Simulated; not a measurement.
Kinetic energies: the exact non-interacting value of the Kohn-Sham orbitals and orbital-free approximations, as 100 (|E| - |E exact|)/|E exact|, negative where the magnitude is too small. Species: F8+ 1s1; N [He] 2s2 2p3; Ru3+ [Kr] 4d5; Ti18+ [He] 2s2; P [Ne] 3s2 3p3. All-electron calculation, non-relativistic Kohn-Sham, PBE, spin-polarised, spherical densities, point nucleus. Program: a radial shooting solver on a logarithmic mesh with Libxc functionals. Every spin shell is full or empty, so the densities are truly spherical. Functionals are evaluated on that one density, not self-consistently.

functional,F8+,N,Ru3+,Ti18+,P
exact (hartree),40.4416,54.3823,4439.37,571.095,340.654
Thomas-Fermi,-8.30,-9.18,-5.49,-11.12,-7.37
von Weizsacker,0.00,-19.01,-56.60,-13.02,-38.08
TF + vW,+91.70,+71.81,+37.91,+75.85,+54.55
TF + vW/9,+2.81,-0.18,-0.67,-1.46,-0.49
TF + vW/5,+11.70,+7.02,+3.19,+6.27,+5.02
LC94,+2.30,+0.11,+0.08,-1.40,+0.19
APBEK,+2.14,+0.19,+0.15,-1.37,+0.33
revAPBEK,+3.04,+0.83,+0.34,-0.62,+0.70
Perdew 92,+2.83,-0.16,-0.66,-1.44,-0.48
Thakkar,+2.50,+0.20,-0.51,-1.24,0.00
Pearson,-2.28,-3.19,-0.95,-5.38,-1.59
LKT,+62.68,+44.93,+20.21,+48.37,+31.39
PG1,+55.36,+37.99,+15.92,+41.29,+25.48
DePristo-Kress,+2.99,-0.74,-0.06,-2.56,+0.08
Ernzerhof,+6.75,+1.26,-0.36,+0.45,+0.16

Time and hardware: 5 timed runs behind this took 0.09 to 0.27 s of wall time each (median 0.15 s), on one thread (processor not recorded).
